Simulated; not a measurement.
Input (RPA@PBE/cc-pVQZ):

Input:
```yaml
crystal:
  periodic: [false, false, false]
  atoms:
    - {symbol: C, position_ang: [-2.18910078, 0.36274567, -0.13749745]}
    - {symbol: C, position_ang: [-0.85669185, -0.17408258, 0.19336649]}
    - {symbol: O, position_ang: [0.20280012, 0.60195138, -0.20872666]}
    - {symbol: C, position_ang: [1.46079626, 0.11001104, -0.09343908]}
    - {symbol: O, position_ang: [1.74930725, -0.97526355, 0.32005058]}
    - {symbol: H, position_ang: [-2.38110981, 0.35651994, -1.22010480]}
    - {symbol: H, position_ang: [-2.96252823, -0.23797715, 0.34043826]}
    - {symbol: H, position_ang: [-2.29666517, 1.39838329, 0.19785954]}
    - {symbol: H, position_ang: [-0.63268146, -1.19496681, 0.45831838]}
    - {symbol: H, position_ang: [2.16610394, 0.87249321, -0.44168239]}
basis:
  gaussian:
    orbitals: cc-pVQZ
hamiltonian:
  xc: pbe
magnetization: {spin_polarized: true, initial_magnetization: 1}
correlation: {method: rpa, electrons: outside_noble_gas}
```

Output:

```
Functional definition: PBE
integrals: 2.78 GiB planned
2521 factors; integrals over basis functions are off by at most 9.9e-4 eV
mean field: 4.18 GiB planned
mean field evaluation 1: about -7268.9480 eV, gradient 5.3e1 eV
mean field evaluation 2: about -7268.9442 eV, gradient 5.3e1 eV
mean field evaluation 4: about -7276.9808 eV, gradient 2.9e1 eV
mean field evaluation 8: about -7279.9440 eV, gradient 2.2e-1 eV
mean field evaluation 16: about -7279.9442 eV, gradient 3.0e-4 eV
mean field -7279.94419893 eV, -267.5330147872 hartree, gradient 7.4e-6 eV, S^2 0.753551; 0 other end points of the search recorded, 0 dependent functions left out
5 core orbitals not correlated
reference -7245.01740799 eV, -266.2494788944 hartree; 15, 14 occupied and 405, 406 virtual orbitals, 2521 factors
Total energy: -7289.21724906 eV, -267.8737930941 hartree
```
